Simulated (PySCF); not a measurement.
In(F)(Cl)2(OH2) (Cl2FH2InO), SMILES O.[Cl][In]([F])[Cl] (of its parts, which are bonded in the computed structure), neutral, multiplicity 1.

Coordinates come from a PBE0-D3(BJ)/def2-SVP optimisation. The structure was generated by enumeration; whether it is a known compound was not checked. The def2 effective core potentials stand for the cores of In; spin–orbit coupling is left out.

Two levels are set side by side: PBE/def2-TZVP (PySCF) and PBE0/def2-TZVP (PySCF). Same geometry, gas phase. Differences are taken from unrounded values.

| quantity | PBE0 |
|---|---|
| orbital gap (eV) | 6.78 |
| highest occupied level (eV) | -9.16 |
| lowest empty level (eV) | -2.38 |
| dipole moment (D) | 3.30 |
| mean polarisability (bohr³) | 62.5 |

Question: What does PBE give, and how far is it from PBE0? (An estimate is asked for; the answer gives what the named calculation found.)

Answer: 
```csv
quantity,PBE,PBE minus PBE0
orbital gap (eV),4.43,-2.35
highest occupied level (eV),-7.72,1.44
lowest empty level (eV),-3.29,-0.91
dipole moment (D),3.26,-0.04
mean polarisability (bohr³),66.4,3.9
```

PBE's occupied levels lie high since its potential decays too fast outside the molecule; exact exchange lowers them and widens the gap. PBE's more diffuse valence density responds more strongly to a field. Differences between two approximate levels are no errors against the true value.

Rough cost on one machine, each run with all the roots and properties that it gave: PBE0 against PBE within a factor of 2.
